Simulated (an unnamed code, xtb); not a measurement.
Molecule: ZrO$_{2}$, charge 0, multiplicity 1. SMILES: [O]=[Zr]=[O]

Atoms: Zr1, O2, O3. Bonds: Zr1-O2, Zr1-O3.

Optimised bond lengths (Å) and angles (degrees) at several levels: GFN-FF with xtb; GFN1-xTB with xtb; SVWN5/def2-TZVP with the unnamed code; PBE/def2-TZVP with the unnamed code; r2SCAN/def2-TZVP with the unnamed code; wB97X-V/def2-TZVP with the unnamed code; MP2/def2-TZVP with the unnamed code.

```tsv
coordinate	GFN-FF	GFN1-xTB	SVWN5/def2-TZVP	PBE/def2-TZVP	r2SCAN/def2-TZVP	wB97X-V/def2-TZVP	MP2/def2-TZVP
Zr1-O2	1.785	1.764	1.767	1.782	(withheld)	1.761	1.804
O2-Zr1-O3	180.0	152.9	105.7	106.7	(withheld)	109.4	106.2
```

### Question
What belongs in the gaps?

### Answer

- Zr1-O2, r2SCAN/def2-TZVP: 1.773
- O2-Zr1-O3, r2SCAN/def2-TZVP: 107.2
